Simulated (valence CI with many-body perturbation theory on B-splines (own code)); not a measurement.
**Bh XXVII: electric-dipole lines**

Computed by relativistic CI+MBPT: three valence electrons over a frozen Dirac-Fock core [Xe] 4f14 5d10, radial functions for each j: 8 s, 8 p, 9 d, 9 f, 6 g, 3 h, 2 i, with the one-electron correlation potential Σ1, the two-electron term Σ2, the three-electron term Σ3, Breit, model QED; selected CI, second order for the rest (own B-spline code, finite nucleus).

No measured spectrum was set against this ion. As an estimate, large intervals hold to a few tenths of a per cent, small ones and those within an open d or f shell to about a per cent. Core correlation moves these levels by up to 8100 cm⁻¹, and in measured spectra 5 to 20 % of such shifts remained as error; rates that hang on mixing are uncertain with them. The start configuration was taken from a lighter ion of the sequence.

Lines 151 to 200 of 227 in falling wavelength, among levels below 177600 cm⁻¹, chosen from the strongest by gf and those to the six lowest levels. Wavelengths and rates use the calculated energies. Electric multipoles are in the length gauge, E1 and E2 with the static RPA response of the core. Weak lines are less certain than strong ones. Lines between different terms over intervals too small for the method are left out, as are lines whose strength nearly cancels. The highest levels of a list are the least certain.

Levels are named by their leading jj configuration (3d3/2^4 stands for four electrons in 3d with j = 3/2), which in mixed levels can hold well under half, so a name can repeat and another be missing. Letters in brackets count levels of one name in rising energy.

| λ vac (nm) | Upper | Lower | A (s⁻¹) | log gf | Branch % |
| --- | --- | --- | --- | --- | --- |
| 133.0 | (5f5/2 5f7/2^2) J=3/2 [b] | (5f5/2 5f7/2 6s) J=5/2 [a] | 4.02e+04 | -4.37 | 8.6 |
| 132.6 | (5f5/2 5f7/2^2) J=1/2 | (5f5/2^2 6s) J=1/2 | 1.30e+05 | -4.16 | 86.0 |
| 129.5 | (5f5/2 5f7/2^2) J=7/2 [b] | (5f5/2 5f7/2 6s) J=5/2 [b] | 2.77e+04 | -4.25 | 9.5 |
| 128.1 | (5f5/2 5f7/2^2) J=5/2 [b] | (5f5/2 5f7/2 6s) J=7/2 [b] | 4.97e+03 | -5.13 | 2.4 |
| 126.7 | (5f5/2 5f7/2 6s) J=11/2 [b] | (5f5/2^3) J=9/2 | 2.71e+03 | -5.11 | 73.2 |
| 126.1 | (5f5/2 5f7/2^2) J=11/2 [b] | (5f5/2 5f7/2 6s) J=9/2 [a] | 2.49e+04 | -4.15 | 28.2 |
| 125.3 | (5f5/2^2 5f7/2) J=11/2 [b] | (5f5/2^2 6s) J=9/2 | 8.24e+03 | -4.63 | 42.0 |
| 124.6 | (5f5/2^2 5f7/2) J=7/2 [c] | (5f5/2^2 6s) J=7/2 | 7.02e+02 | -5.88 | 4.5 |
| 123.3 | (5f5/2 5f7/2^2) J=5/2 [b] | (5f5/2 5f7/2 6s) J=5/2 [a] | 4.53e+03 | -5.21 | 2.2 |
| 121.2 | (5f5/2 5f7/2^2) J=11/2 [b] | (5f5/2 5f7/2 6s) J=11/2 [a] | 9.93e+03 | -4.58 | 11.2 |
| 117.9 | (5f7/2^3) J=15/2 | (5f5/2 5f7/2 6s) J=13/2 | 5.56e+03 | -4.73 | 40.8 |
| 117.4 | (5f7/2^2 6s) J=5/2 | (5f5/2^3) J=5/2 | 6.31e+03 | -5.11 | 7.4 |
| 116.8 | (5f5/2^2 5f7/2) J=9/2 [b] | (5f5/2^2 6s) J=9/2 | 1.45e+04 | -4.53 | 47.9 |
| 116.0 | (5f7/2^3) J=3/2 | (5f5/2 5f7/2 6s) J=3/2 [b] | 3.59e+04 | -4.54 | 33.8 |
| 114.6 | (5f5/2^2 5f7/2) J=5/2 [b] | (5f5/2^2 6s) J=7/2 | 2.06e+03 | -5.61 | 24.0 |
| 114.1 | (5f7/2^3) J=9/2 | (5f5/2 5f7/2 6s) J=11/2 [b] | 3.46e+04 | -4.17 | 14.2 |
| 111.1 | (5f5/2 5f7/2^2) J=9/2 [c] | (5f5/2 5f7/2 6s) J=7/2 [b] | 3.79e+04 | -4.15 | 31.5 |
| 110.3 | (5f5/2 5f7/2^2) J=7/2 [b] | (5f5/2 5f7/2 6s) J=7/2 [b] | 5.78e+04 | -4.07 | 19.8 |
| 107.2 | (5f5/2 5f7/2^2) J=7/2 [a] | (5f5/2^2 6s) J=5/2 | 1.06e+04 | -4.84 | 11.2 |
| 107.1 | (5f7/2^3) J=11/2 | (5f5/2 5f7/2 6s) J=11/2 [b] | 3.39e+04 | -4.16 | 15.2 |
| 106.7 | (5f5/2 5f7/2^2) J=7/2 [b] | (5f5/2 5f7/2 6s) J=5/2 [a] | 6.06e+04 | -4.08 | 20.7 |
| 106.2 | (5f5/2^2 5f7/2) J=9/2 [b] | (5f5/2^2 6s) J=7/2 | 4.29e+03 | -5.14 | 14.2 |
| 106.0 | (5f5/2 5f7/2^2) J=9/2 [c] | (5f5/2 5f7/2 6s) J=9/2 [b] | 6.29e+03 | -4.97 | 5.2 |
| 105.9 | (5f7/2^2 6s) J=3/2 | (5f5/2^3) J=5/2 | 5.62e+04 | -4.42 | 13.8 |
| 105.2 | (5f5/2 5f7/2^2) J=7/2 [b] | (5f5/2 5f7/2 6s) J=9/2 [b] | 7.79e+04 | -3.99 | 26.6 |
| 102.9 | (5f5/2 5f7/2^2) J=3/2 [a] | (5f5/2^2 6s) J=5/2 | 1.91e+04 | -4.92 | 40.3 |
| 102.1 | (5f7/2^2 6s) J=7/2 | (5f5/2 6s^2) J=5/2 | 2.07e+04 | -4.59 | 38.8 |
| 101.0 | (5f5/2 5f7/2^2) J=7/2 [c] | (5f5/2 5f7/2 6s) J=7/2 [b] | 4.66e+03 | -5.24 | 0.4 |
| 97.93 | (5f5/2 5f7/2^2) J=7/2 [c] | (5f5/2 5f7/2 6s) J=5/2 [a] | 2.89e+04 | -4.48 | 2.2 |
| 97.48 | (5f5/2 5f7/2^2) J=7/2 [b] | (5f5/2 5f7/2 6s) J=7/2 [a] | 5.39e+03 | -5.21 | 1.8 |
| 97.36 | (5f7/2^3) J=11/2 | (5f5/2 5f7/2 6s) J=13/2 | 1.09e+05 | -3.73 | 48.6 |
| 97.10 | (5f5/2 5f7/2^2) J=9/2 [a] | (5f5/2^2 6s) J=9/2 | 1.77e+04 | -4.60 | 66.1 |
| 96.83 | (5f7/2^2 6s) J=9/2 | (5f5/2^3) J=9/2 | 2.75e+03 | -5.41 | 16.4 |
| 96.44 | (5f5/2 5f7/2^2) J=3/2 [a] | (5f5/2^2 6s) J=3/2 | 1.65e+04 | -5.04 | 34.7 |
| 95.86 | (5f7/2^3) J=9/2 | (5f5/2 5f7/2 6s) J=7/2 [b] | 8.78e+03 | -4.92 | 3.6 |
| 95.69 | (5f5/2 5f7/2^2) J=7/2 [b] | (5f5/2 5f7/2 6s) J=9/2 [a] | 1.08e+04 | -4.92 | 3.7 |
| 95.45 | (5f5/2 5f7/2^2) J=5/2 [a] | (5f5/2^2 6s) J=5/2 | 3.31e+04 | -4.57 | 67.2 |
| 94.56 | (5f5/2 5f7/2^2) J=7/2 [a] | (5f5/2^2 6s) J=9/2 | 4.45e+04 | -4.32 | 47.1 |
| 94.29 | (5f5/2^2 5f7/2) J=7/2 [d] | (5f5/2^2 6s) J=5/2 | 6.81e+02 | -6.14 | 1.1 |
| 92.84 | (5f5/2 5f7/2^2) J=11/2 [a] | (5f5/2^2 6s) J=9/2 | 1.71e+03 | -5.58 | 19.3 |
| 92.01 | (5f7/2^3) J=9/2 | (5f5/2 5f7/2 6s) J=9/2 [b] | 5.17e+04 | -4.18 | 21.2 |
| 90.73 | (5f7/2^2 6s) J=5/2 | (5f5/2 6s^2) J=5/2 | 4.44e+04 | -4.48 | 52.2 |
| 89.88 | (5f5/2 5f7/2^2) J=5/2 [a] | (5f5/2^2 6s) J=3/2 | 1.28e+02 | -7.03 | 0.3 |
| 88.60 | (5f5/2 5f7/2^2) J=7/2 [c] | (5f5/2 5f7/2 6s) J=9/2 [a] | 8.06e+04 | -4.12 | 6.1 |
| 87.95 | (5f7/2^2 6s) J=7/2 | (5f5/2^3) J=9/2 | 6.36e+01 | -7.23 | 0.1 |
| 87.68 | (5f7/2^2 6s) J=11/2 | (5f5/2^3) J=9/2 | 3.56e+02 | -6.31 | 1.3 |
| 87.53 | (5f5/2 5f7/2^2) J=7/2 [a] | (5f5/2^2 6s) J=7/2 | 1.74e+04 | -4.80 | 18.4 |
| 87.42 | (5f7/2^3) J=11/2 | (5f5/2 5f7/2 6s) J=9/2 [b] | 1.07e+04 | -4.83 | 4.8 |
| 86.04 | (5f7/2^3) J=9/2 | (5f5/2 5f7/2 6s) J=7/2 [a] | 5.13e+03 | -5.24 | 2.1 |
| 85.42 | (5f5/2 5f7/2^2) J=1/2 | (5f5/2^2 6s) J=3/2 | 2.39e+03 | -6.28 | 1.6 |

Task: How does gf follow from A for the line at 114.6 nm?

Result: gf = 1.4992 × (2J+1)_upper × A / σ², with σ = 87269 cm⁻¹ and 2J+1 = 6: gf = 2.44e-06.

Run time: the calculation behind this took 3.4 min of wall time on one thread of Intel Xeon Platinum 8375C (Ice Lake). The host was shared with other jobs.
